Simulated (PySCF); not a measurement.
C6H8N (SMILES [NH3+]c1ccccc1), charge +1, singlet, at a GFN2-xTB geometry. Base run: HF/STO-3G run with PySCF.

Input for PySCF:
```python
from pyscf import gto, scf

mol = gto.M(
    atom='''
N    -2.304251   -0.120615    0.271809
C    -0.827573   -0.045694    0.103232
C    -0.159448   -1.118567   -0.459111
C     1.214441   -1.038239   -0.624000
C     1.896319    0.101597   -0.229119
C     1.211991    1.167173    0.333263
C    -0.161951    1.098980    0.503425
H    -2.784471    0.227506   -0.570829
H    -2.594381   -1.095526    0.428486
H    -2.598766    0.455289    1.072287
H    -0.692947   -2.005637   -0.765225
H     1.747087   -1.868141   -1.059380
H     2.965114    0.158947   -0.358483
H     1.742779    2.052940    0.642400
H    -0.697337    1.927430    0.941939
''',
    basis='sto-3g',
    charge=1,
    spin=0,
    verbose=4,
)

mf = scf.RHF(mol)
mf.kernel()
mo_i, mo_e, stable_i, stable_e = mf.stability(internal=True, external=True, return_status=True, nroots=6, tol=1e-6)
print('internally stable:', stable_i, ' externally stable:', stable_e)
if not stable_e:
    umf = mf.to_uhf() if not hasattr(mf, 'xc') else mf.to_uks()
    umf.scf_summary = {}
    umf.kernel(umf.make_rdm1(mo_e, umf.mo_occ))
```

The bond that is stretched is that between atoms 9 and 1. A test that says stable can miss a lower solution.

The base run was repeated with changes; each row names its change, and settings that it needs were set with it.

```csv
change,ΔE vs base (eV),<S^2>,E after following the instability (Eh),<S^2> there,HOMO-LUMO gap (eV),stability test says
base,0.00,0.000,-282.65363,0.83,14.49,external instability
bond × 1.25,1.08,0.000,-282.61406,0.84,14.28,external instability
bond × 1.5,3.13,0.000,-282.54023,0.98,11.20,external instability
bond × 1.8,5.51,0.000,-282.47076,0.69,8.22,external instability
bond × 2.2,7.82,0.000,-282.45040,0.96,5.92,external instability
bond × 3.0,9.73,0.000,-282.27811,0.62,3.81,external instability
```

Where a bond breaks into two radicals, a solution with restricted orbitals usually stops being the lowest and lies too high; an unrestricted one lies lower at the price of spin contamination, which <S^2> shows.
